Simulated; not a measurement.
Species: CaF, net charge 0, doublet state. 
Structure (B3LYP-D3(BJ)/def2-TZVP minimum search):
SMILES: [F][Ca]
```xyz
2

Ca     0.0000     0.0000    -0.6086
F      0.0000     0.0000     1.3525
```
Charge 0, spin multiplicity 2.

Wanted: vertical electron affinity (to the singlet state of charge -1; a negative value means that the extra electron is unbound and the number depends on the basis; each state is the SCF solution reached for its spin; for the singlet the Hartree-Fock reference is unstable and T1 is 0.020), in eV. Open shells are spin-unrestricted. No spin-orbit coupling. Non-relativistic. Anions need diffuse functions: def2-D sets add few. 

```tsv
level	program	vertical electron affinity (eV)
r2SCAN/def2-TZVPD	unnamed code	?
PBE0/def2-TZVPD	unnamed code	0.84
BHLYP/def2-TZVPD	unnamed code	0.77
```

Complete the blanks.


- r2SCAN/def2-TZVPD, vertical electron affinity (eV): 0.73
